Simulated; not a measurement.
The numbers below are computed, except where a source is named.
Neutral polonium, configuration [Hg] 6p4.

Level of theory: Dirac Kohn-Sham, PBE, spin-unpolarised, spherical densities, finite nucleus; open shells fill j = l - 1/2 first; Fermi nuclear charge, rms radius 5.5628 fm (a radial shooting solver on a logarithmic mesh with Libxc functionals).

Energy parts (hartree):
total: -22240.4321
kinetic: 26096.4235
electron-nucleus: -56457.8775
Hartree: 8528.0410
exchange-correlation: -407.0192

Orbitals (lengths in bohr, moments of r in powers of bohr; r(90%) holds 90 % of the orbital's charge):
orbital  occ.  eigenvalue (hartree)  r(90%)   <1/r>  small-component weight
1s1/2       2             -3418.945  0.0285   105.1                1.03e-01
2s1/2       2             -616.5182   0.102   26.11                2.39e-02
2p1/2       2             -592.9213  0.0887   26.08                2.40e-02
2p3/2       4             -502.6615   0.101   20.52                2.10e-02
3s1/2       2             -149.5908   0.248   9.569                8.09e-03
3p1/2       2             -138.8439   0.239   9.483                8.04e-03
3p3/2       4             -118.5655   0.263   8.026                7.15e-03
3d3/2       4             -100.9003   0.237   7.927                7.04e-03
3d5/2       6             -96.61758   0.243   7.608                6.80e-03
4s1/2       2             -34.76593   0.531   4.074                2.82e-03
4p1/2       2             -30.05764   0.538   3.965                2.72e-03
4p3/2       4             -25.02708   0.587   3.462                2.38e-03
4d3/2       4             -17.35479   0.607   3.269                2.17e-03
4d5/2       6             -16.41596   0.623   3.157                2.09e-03
4f5/2       6              -6.43870   0.672   2.836                1.73e-03
5s1/2       2              -6.26672    1.15   1.718                7.89e-04
4f7/2       8              -6.21903   0.682   2.794                1.70e-03
5p1/2       2              -4.60777    1.23   1.599                7.00e-04
5p3/2       4              -3.61126    1.36   1.414                5.91e-04
5d3/2       4              -1.27102    1.72   1.143                4.01e-04
5d5/2       6              -1.14480    1.79   1.100                3.77e-04
6s1/2       2              -0.60368    3.01  0.6267                1.31e-04
6p1/2       2              -0.26168    3.85  0.5021                8.28e-05
6p3/2       2              -0.17459    4.53  0.4268                5.97e-05

The highest occupied level is 6p3/2 at -4.751 eV. For comparison, the ionisation energy in NIST's Atomic Spectra Database is 8.418 eV (measured). In exact Kohn-Sham theory the highest level is minus the ionisation energy, but local and semilocal functionals leave it too shallow, through self-interaction and a potential that decays too fast; potentials with the right tail come closer. The density falls to 0.001 e/bohr^3 at r = 4.70 bohr.

Beside tabulated values, note that spin-unpolarised runs miss the spin-polarisation part of the exchange energy of open shells.

Time and hardware: the calculation behind this took 0.16 s on one thread (processor not recorded).
